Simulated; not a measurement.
Values are calculated unless marked as measured or tabulated.
Correlation energies from several functionals, in hartree. Species: Rb [Kr] 5s1; Sn2+ [Kr] 4d10 5s2; Kr3+ [Ar] 3d10 4s2 4p3; No2+ [Rn] 5f14. Level of theory: non-relativistic Kohn-Sham, exchange-only LDA, spin-polarised, spherical densities, point nucleus (a radial shooting solver on a logarithmic mesh with Libxc functionals). Every spin shell is full or empty, so the densities are truly spherical. Functionals are evaluated on that one density, not self-consistently.

PW92: Rb -3.3423; Sn2+ -4.6715; Kr3+ -3.0841; No2+ -10.910
VWN5: Rb -3.3574; Sn2+ -4.6920; Kr3+ -3.0989; No2+ -10.952
Chachiyo: Rb -3.2947; Sn2+ -4.6109; Kr3+ -3.0386; No2+ -10.801
PBEsol: Rb -2.0525; Sn2+ -2.9371; Kr3+ -1.8639; No2+ -7.3195
P86: Rb -2.0465; Sn2+ -2.9414; Kr3+ -1.8531; No2+ -7.3559
AM05: Rb -3.0896; Sn2+ -4.3521; Kr3+ -2.8525; No2+ -10.338
OP (B88): Rb -1.7189; Sn2+ -2.4039; Kr3+ -1.5612; No2+ -5.5375
revTPSS: Rb -1.8249; Sn2+ -2.6275; Kr3+ -1.6530; No2+ -6.6208
SCAN: Rb -1.7974; Sn2+ -2.5949; Kr3+ -1.6331; No2+ -6.6436
r2SCAN: Rb -1.8123; Sn2+ -2.6104; Kr3+ -1.6467; No2+ -6.6476

Timing: 4 timed runs behind this took 0.19 to 0.37 s of wall time each, on one thread (processor not recorded).
